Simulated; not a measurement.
A set of 12 reactions (ligand exchange), with CCSD(T)/CBS values in kJ/mol:

```
                                                                    reaction      ΔE
                `[AlH2][S]BS` + `N[SiH](O)F` → `O[SiH](F)NBS` + `[AlH2][SH]`   -47.2
                 `BNCOC` + `O[SiH2][GeH2][F]` → `BO[SiH2][GeH2][F]` + `COCN`    10.7
    `BCC(O)[SiH3]` + `[OH][Al]([OH])[F]` → `[OH][Al]([F])[O][SiH3]` + `BCCO`  -128.0
`[F][In]([Cl])[GeH3]` + `F[SiH](F)S` → `F[SiH](F)[S][GeH3]` + `[F][InH][Cl]`    14.7
                              `C=C(F)B[SiH3]` + CH₃SH → `CSB[SiH3]` + `C=CF`   -87.2
                         `F[SiH2][SiH2]S` + `C=N` → `C=N[SiH2]S` + `F[SiH3]`   -48.5
    `O[SiH2]C(O)[SiH3]` + `C[S][Sn][OH]` → `C[S][Sn][O][SiH3]` + `OC[SiH2]O`  -113.1
                          `C[SiH2][SiH2]S` + CH₃SH → `CS[SiH2]S` + `C[SiH3]`   -65.9
           `F[SiH2][CH2][SnH2][F]` + `NCF` → `FCN[SiH2]F` + `[CH3][SnH2][F]`   -47.6
        `[NH2][Ta]([F])(=[S])[Cl]` + NH₃ → `[NH2][Ta]([NH2])([F])=[S]` + HCl    72.0
                     `[NH2][In]([F])[F]` + `CCO` → `CC[O][In]([F])[F]` + NH₃    -9.5
  `O[Si]([SiH3])(Cl)Br` + `C=C[SiH2]O` → `C=C[SiH2]O[SiH3]` + `O[SiH](Cl)Br`  -104.9
```

Calculated with an electronic-structure code (gas phase, PBE0-D4/def2-TZVP geometries, no zero-point term in ΔE). CCSD(T)/CBS adds triple-zeta CCSD(T) − MP2 to the extrapolated MP2 energy (def2 sets, frozen cores). This one scheme is used for every species. Functionals use def2-TZVPP. B3LYP here is the variant with VWN-RPA as its local correlation; programs differ in this. def2 core potentials past Kr. For Br, Ge, In, Sn, Ta outer-core shells are correlated without core-valence functions, which leaves a few kJ/mol of doubt a bond. Scalar relativity is left out up to krypton. One conformer a species, not always the lowest.

(1) Give the mean, mean absolute and largest difference (level minus CCSD(T)/CBS, kJ/mol) for: r2SCAN-D4, PBE0-D4, ωB97X-V, ωB97M-V, B2PLYP, PBE, PBE0, B3LYP, HF/def2-TZVPP, CCSD/def2-TZVPP, CCSD(T)/def2-TZVPP, SCS-MP2/def2-QZVPP, HF/CBS(def2), MP2/CBS(def2). (Best estimate.)

The largest T1 diagnostic in the set is 0.020, for `[NH2][Ta]([NH2])([F])=[S]` (customary mark 0.02).

CCSD(T)/CBS is a level of theory with its own doubt, and the functionals carry their triple-zeta basis error, so these figures describe this set and don't rank the functionals.

## Answers

(1) The program gave:
```json
{"level": "r2SCAN-D4", "mean": "1.4", "mean absolute": "2.7", "largest": "7.1"}
{"level": "PBE0-D4", "mean": "5.4", "mean absolute": "6.1", "largest": "18.3"}
{"level": "ωB97X-V", "mean": "0.2", "mean absolute": "2.9", "largest": "-6.5"}
{"level": "ωB97M-V", "mean": "-0.4", "mean absolute": "2.9", "largest": "-5.7"}
{"level": "B2PLYP", "mean": "-1.8", "mean absolute": "3.6", "largest": "-6.3"}
{"level": "PBE", "mean": "8.4", "mean absolute": "9.1", "largest": "27.3"}
{"level": "PBE0", "mean": "5.3", "mean absolute": "5.7", "largest": "17.2"}
{"level": "B3LYP", "mean": "-0.3", "mean absolute": "4.0", "largest": "7.4"}
{"level": "HF/def2-TZVPP", "mean": "-11.0", "mean absolute": "15.6", "largest": "-33.9"}
{"level": "CCSD/def2-TZVPP", "mean": "-2.0", "mean absolute": "4.1", "largest": "-7.2"}
{"level": "CCSD(T)/def2-TZVPP", "mean": "-0.8", "mean absolute": "1.7", "largest": "-3.7"}
{"level": "SCS-MP2/def2-QZVPP", "mean": "-4.1", "mean absolute": "5.4", "largest": "-12.3"}
{"level": "HF/CBS(def2)", "mean": "-12.1", "mean absolute": "16.5", "largest": "-36.7"}
{"level": "MP2/CBS(def2)", "mean": "-1.6", "mean absolute": "4.2", "largest": "-11.0"}
```

Wall times of runs on species here (2 to 14 atoms): PBE0-D4/def2-TZVPP single point (46 runs), 0.2 to 13 s each on 2 to 4 threads, plus one NVIDIA H100 GPU for one of the runs; wB97X-V/def2-TZVPP single point (46 runs), 0.6 to 22 s each on 2 to 4 threads, plus one NVIDIA H100 GPU for one of the runs; wB97M-V/def2-TZVPP single point (46 runs), 0.8 to 27 s each on 2 to 4 threads, plus one NVIDIA H100 GPU for one of the runs; CCSD(T)/def2-QZVPP single point (8 runs), 0.95 to 59 s each on 2 to 4 threads, plus one NVIDIA H100 GPU for 2 of the runs; PBE0-D4/def2-TZVP relaxation (46 runs), 0.65 s to 2.6 min each on 2 to 4 threads, plus one NVIDIA H100 GPU for 2 of the runs; PBE0-D4/def2-TZVP vibrational analysis (36 runs), 1.5 s to 4.7 min each on 2 to 4 threads. They ran on various AMD EPYC, Arm Neoverse and Intel Xeon processors (where recorded). Some hosts and some GPUs were shared with other jobs. The program was a development build.
